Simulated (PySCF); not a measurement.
# Spin-rotation constants: SMILES O=C(Cl)c1sccc1Br, C$_{5}$H$_{2}$BrClOS

Molfile (atoms numbered from 1):
```
C5H2BrClOS
     RDKit          3D

 11 11  0  0  0  0  0  0  0  0999 V2000
    2.8290    0.6347    0.2479 O   0  0  0  0  0  0  0  0  0  0  0  0
    2.0848   -0.2587   -0.0019 C   0  0  0  0  0  0  0  0  0  0  0  0
    2.7209   -1.8765   -0.3917 Cl  0  0  0  0  0  0  0  0  0  0  0  0
    0.6481   -0.2296   -0.0402 C   0  0  0  0  0  0  0  0  0  0  0  0
   -0.3038   -1.6240   -0.4262 S   0  0  0  0  0  0  0  0  0  0  0  0
   -1.7488   -0.7296   -0.2451 C   0  0  0  0  0  0  0  0  0  0  0  0
   -1.5344    0.5722    0.0947 C   0  0  0  0  0  0  0  0  0  0  0  0
   -0.1630    0.8633    0.2127 C   0  0  0  0  0  0  0  0  0  0  0  0
    0.4750    2.5637    0.6672 Br  0  0  0  0  0  0  0  0  0  0  0  0
   -2.6938   -1.2127   -0.3985 H   0  0  0  0  0  0  0  0  0  0  0  0
   -2.3086    1.2999    0.2552 H   0  0  0  0  0  0  0  0  0  0  0  0
  1  2  2  0
  2  3  1  0
  2  4  1  0
  4  5  1  0
  5  6  1  0
  6  7  2  0
  7  8  1  0
  8  9  1  0
  8  4  2  0
  6 10  1  0
  7 11  1  0
M  END
```

Level of theory: GIAO KT3/pcSseg-1 magnetisability, rotational g tensor and spin-rotation constants, non-relativistic, gas phase in PySCF 2.14.0. Geometry: GFN2-xTB.

The calculation is non-relativistic, which matters for the atoms heavier than Zn.

Give the nuclear spin-rotation constants along the inertial axes (H = +C I·J) beside the isotropic shieldings.

Rotational constants 1.2562, 0.6375, 0.4229 GHz. A star marks the isotopologue with that one atom substituted, in its own axes.
| atom | isotope | Caa (kHz) | Cbb (kHz) | Ccc (kHz) | mean (kHz) | σ (ppm) |
| --- | --- | --- | --- | --- | --- | --- |
| Cl3 | 35Cl | 0.175 | 0.346 | 0.200 | 0.241 | 499.7 |
| Br9 | 79Br | 1.918 | 1.385 | 0.803 | 1.369 | 1905.6 |
| H10 | 1H | -0.119 | 0.066 | -0.049 | -0.034 | 24.5 |
| H11 | 1H | 0.062 | -0.030 | -0.046 | -0.004 | 24.7 |
| O1 | 17O* | -0.696 | -0.452 | -0.050 | -0.399 | -163.5 |
| C2 | 13C* | 0.557 | 0.202 | 0.121 | 0.293 | 31.6 |
| C4 | 13C* | 0.403 | 0.267 | 0.088 | 0.253 | 54.8 |
| S5 | 33S* | 0.516 | 0.247 | 0.125 | 0.296 | 269.2 |
| C6 | 13C* | 0.424 | 0.296 | 0.060 | 0.260 | 54.2 |
| C7 | 13C* | 0.476 | 0.242 | 0.076 | 0.265 | 56.6 |
| C8 | 13C* | 0.494 | 0.244 | 0.076 | 0.271 | 52.5 |

For the geometry as given, no vibrational averaging.

The PySCF run behind this (11 atoms in its input) took 50 s on one thread of Arm Neoverse V1, with a peak memory of 0.74 GiB. The host was shared with other jobs.
